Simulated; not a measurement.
Program: an electronic-structure code. Geometries: PBE0-D4/def2-TZVP. ΔE: electronic, gas phase. CBS: MP2 limit from def2 TZ/QZ plus the TZ coupled-cluster correction, frozen cores. Functionals use def2-TZVPP. B3LYP here is the variant with VWN-RPA as its local correlation; programs differ in this. def2 core potentials past Kr. For Cd outer-core shells are correlated without core-valence functions, which leaves a few kJ/mol of doubt a bond. Each species was taken in one conformer, which may not be the lowest.

Reaction (formal exchange of groups at a Cd–F bond): `[CH3][Cd][F]` + `CCC(C)N` → `C[CH2][Cd][CH3]` + `CC(N)F`

CCSD(T)/CBS gives +97.0 kJ/mol.

Problem. Another level gave +87.5 kJ/mol. Which?
A. LC-ωPBE/def2-TZVPP
B. r2SCANh/def2-TZVPP
C. revPBE/def2-TZVPP
D. B3LYP/def2-TZVPP

Solution. B. r2SCANh 87.5, LC-ωPBE 92.8, revPBE 79.3, B3LYP 83.3 kJ/mol.

Largest T1 diagnostic among the species: 0.014.

In def2-TZVPP, CCSD(T) changes the Hartree–Fock value by −8.2 kJ/mol (the triples alone add −2.4 kJ/mol) and MP2 changes it by −8.2 kJ/mol. At CCSD(T), def2-SVP lies −9.4 kJ/mol from the extrapolated value and def2-TZVPP −10.8 kJ/mol.

CCSD(T)/CBS has its own doubt, a few kJ/mol and more with outer-core shells, so smaller differences from it don't rank the levels.

Wall times of runs on species here (6 to 16 atoms): LC-wPBE/def2-TZVPP single point (3 runs), 2.6 to 4.2 s each; CCSD(T)/def2-TZVPP single point (4 runs), 86 s to 11 min each. They ran on 2 to 4 threads of various Arm Neoverse and Intel Xeon processors (where recorded). Some hosts were shared, and the program was a development build.
